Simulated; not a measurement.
C32H12ClCoF4N8⁺, that is CoCl tetrafluorophthalocyanine with one electron fewer. Total charge 1; doublet. Geometry PBE-D4/def2-SVP, that of the neutral singlet; atoms count from 1.

```xyz
58

F    -6.3729   -3.0724   -3.3067
C    -5.3208   -2.2671   -3.0822
C    -5.1111   -1.1857   -3.9682
C    -4.0283   -0.3205   -3.7761
C    -3.1813   -0.5695   -2.6853
C    -3.4103   -1.6532   -1.8136
C    -4.4866   -2.5319   -1.9909
C    -2.3485   -1.6085   -0.8168
N    -2.2714   -2.4867    0.1666
C    -1.3045   -2.4409    1.0638
N    -0.2592   -1.5299    1.1355
C     0.4817   -1.8525    2.2597
N     1.5511   -1.2347    2.7278
C     2.0522   -0.1682    2.1335
N     1.5883    0.4559    0.9833
C     2.4064    1.5502    0.7591
N     2.3168    2.4410   -0.2119
C     1.3671    2.3779   -1.1262
N     0.3589    1.4296   -1.2348
C    -0.4188    1.7892   -2.3224
N    -1.5017    1.1849   -2.7770
C    -1.9900    0.1054   -2.1955
N    -1.4898   -0.5550   -1.0814
C     0.1286    2.9800   -2.9591
C    -0.2757    3.7031   -4.0885
C     0.5068    4.8151   -4.4170
F     0.1710    5.5527   -5.4890
C     1.6427    5.2057   -3.6715
C     2.0323    4.4688   -2.5478
C     1.2583    3.3504   -2.2018
C     3.4531    1.6100    1.7709
C     4.5201    2.4980    1.9576
C     5.3459    2.2417    3.0572
F     6.3868    3.0584    3.2929
C     5.1389    1.1576    3.9405
C     4.0689    0.2795    3.7357
C     3.2284    0.5219    2.6384
C    -0.0774   -3.0315    2.9081
C     0.3226   -3.7505    4.0417
C    -0.4669   -4.8554    4.3771
F    -0.1375   -5.5867    5.4554
C    -1.6038   -5.2449    3.6326
C    -1.9857   -4.5155    2.5012
C    -1.2064   -3.4026    2.1501
H    -5.8171   -1.0501   -4.8000
H    -3.8421    0.5279   -4.4500
H    -4.6733   -3.3788   -1.3172
H    -1.1542    3.4225   -4.6848
H     2.2001    6.0947   -3.9999
H     2.9111    4.7506   -1.9504
H     4.7036    3.3483    1.2871
H     5.8365    1.0304    4.7807
H     3.8852   -0.5714    4.4070
H     1.2006   -3.4693    4.6385
H    -2.1686   -6.1265    3.9681
H    -2.8651   -4.7965    1.9044
Co   -0.0217    0.0219    0.0216
Cl   -1.2735    1.2831    1.2699
```

Single mean-field runs in def2-SVP are fitted with def2-universal-jkfit. The charge 1 doublet is spin-contaminated (final ⟨S²⟩ up to 1.07, 0.75 for a pure state).

(1) Estimate the Mulliken populations of the heavy atoms from the PBE0/def2-SVP orbitals of the program.

(2) Where does the spin sit?

(3) And the Mayer bond orders between heavy atoms (over 0.3, the first 40 of 57)?

Results:

(1) 
```
atom  charge (e)  spin (α − β)  d electrons
  F1       -0.19          0.00            –
  C2        0.30          0.02            –
  C3       -0.06          0.00            –
  C4        0.01          0.04            –
  C5       -0.01         -0.03            –
  C6        0.00         -0.02            –
  C7       -0.05          0.06            –
  C8        0.22          0.17            –
  N9       -0.11         -0.08            –
 C10        0.22          0.16            –
 N11       -0.40         -0.05            –
 C12        0.22          0.17            –
 N13       -0.11         -0.08            –
 C14        0.22          0.16            –
 N15       -0.40         -0.05            –
 C16        0.22          0.16            –
 N17       -0.11         -0.08            –
 C18        0.22          0.17            –
 N19       -0.40         -0.07            –
 C20        0.22          0.17            –
 N21       -0.11         -0.08            –
 C22        0.22          0.16            –
 N23       -0.40         -0.07            –
 C24        0.00         -0.02            –
 C25       -0.05          0.05            –
 C26        0.30          0.02            –
 F27       -0.19          0.00            –
 C28       -0.06          0.00            –
 C29        0.01          0.05            –
 C30       -0.01         -0.03            –
 C31        0.00         -0.02            –
 C32       -0.05          0.05            –
 C33        0.30          0.02            –
 F34       -0.19          0.00            –
 C35       -0.06          0.00            –
 C36        0.01          0.05            –
 C37       -0.01         -0.04            –
 C38        0.00         -0.03            –
 C39       -0.05          0.06            –
 C40        0.30          0.01            –
 F41       -0.19          0.00            –
 C42       -0.06          0.00            –
 C43        0.01          0.04            –
 C44       -0.01         -0.03            –
Co57        0.63          0.03         7.32
Cl58       -0.19         -0.02            –
```
Mulliken values depend strongly on the basis.

(2) Summed by element: F 0.01, C 1.55, N -0.56, H -0.02, Co 0.03, Cl -0.02, of 1 unpaired in all. Largest on single atoms: C8 0.17, C20 0.17, C18 0.17.

(3) N11–Co57 0.62 (1.92 Å); N15–Co57 0.62 (1.92 Å); N19–Co57 0.62 (1.92 Å); N23–Co57 0.62 (1.92 Å); Co57–Cl58 1.06 (2.17 Å); F1–C2 1.06 (1.34 Å); C2–C3 1.34 (1.41 Å); C2–C7 1.32 (1.40 Å); C3–C4 1.37 (1.40 Å); C4–C5 1.35 (1.40 Å); C5–C6 1.34 (1.41 Å); C5–C22 1.05 (1.45 Å); C6–C7 1.33 (1.40 Å); C6–C8 1.03 (1.46 Å); C8–N9 1.57 (1.32 Å); C8–N23 1.20 (1.38 Å); N9–C10 1.57 (1.32 Å); C10–N11 1.19 (1.39 Å); C10–C44 1.05 (1.45 Å); N11–C12 1.20 (1.38 Å); C12–N13 1.57 (1.32 Å); C12–C38 1.03 (1.46 Å); N13–C14 1.57 (1.32 Å); C14–N15 1.19 (1.39 Å); C14–C37 1.05 (1.45 Å); N15–C16 1.20 (1.38 Å); C16–N17 1.57 (1.32 Å); C16–C31 1.03 (1.46 Å); N17–C18 1.56 (1.32 Å); C18–N19 1.19 (1.39 Å); C18–C30 1.05 (1.45 Å); N19–C20 1.20 (1.38 Å); C20–N21 1.57 (1.32 Å); C20–C24 1.03 (1.46 Å); N21–C22 1.57 (1.32 Å); C22–N23 1.19 (1.39 Å); C24–C25 1.33 (1.40 Å); C24–C30 1.34 (1.41 Å); C25–C26 1.32 (1.40 Å); C26–F27 1.06 (1.34 Å).
